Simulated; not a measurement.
C3H5In from Hartree–Fock to CCSD(T)

| atom | x (Å) | y (Å) | z (Å) |
| --- | --- | --- | --- |
| C1 | -1.2194 | 0.2926 | -0.2981 |
| C2 | -0.1635 | -0.0465 | 0.6344 |
| C3 | 0.6710 | -0.3260 | 1.4620 |
| In4 | 2.6002 | -0.4666 | -0.6042 |
| H5 | -2.1631 | 0.4220 | 0.2397 |
| H6 | -0.9837 | 1.2165 | -0.8276 |
| H7 | -1.3415 | -0.4934 | -1.0442 |
| H8 | 1.3118 | -0.5637 | 2.2787 |
| H9 | 1.2882 | -0.0348 | -1.8406 |

Total charge 0; spin multiplicity 1. Correlated methods include outer-core shells of In, which these sets cover unevenly. In: def2 effective core potential. The bonds changed during the relaxation, so this is another structure than the one it started from. All single points use the PBE0-D4/def2-TZVP geometry. Frozen core, restricted reference, the Gaussian-basis code of the program.

| basis | HF (Eh) | MP2 corr. |
| --- | --- | --- |
| def2-SVP | -305.55289 | -0.47722 |
| def2-TZVPP | -305.68933 | -0.76686 |
| def2-QZVPP | -305.69549 | -0.98613 |

Estimate the CCSD correlation energy and the (T) correction in each basis where they were run (hartree).


| basis | CCSD corr. | (T) |
| --- | --- | --- |
| def2-SVP | -0.52229 | -0.01983 |
| def2-TZVPP | -0.78801 | -0.03256 |

Wall-clock times of runs on this molecule (9 atoms): PBE0-D4/def2-SVP single point, 1.1 s; CCSD(T)/def2-SVP single point, 5.5 s; PBE0-D4/def2-TZVP relaxation, 46 s; PBE0-D4/def2-TZVP vibrational analysis, 2.4 min. They ran on 2 threads of Arm Neoverse V2. The hosts were shared with other jobs. The program was a development build.
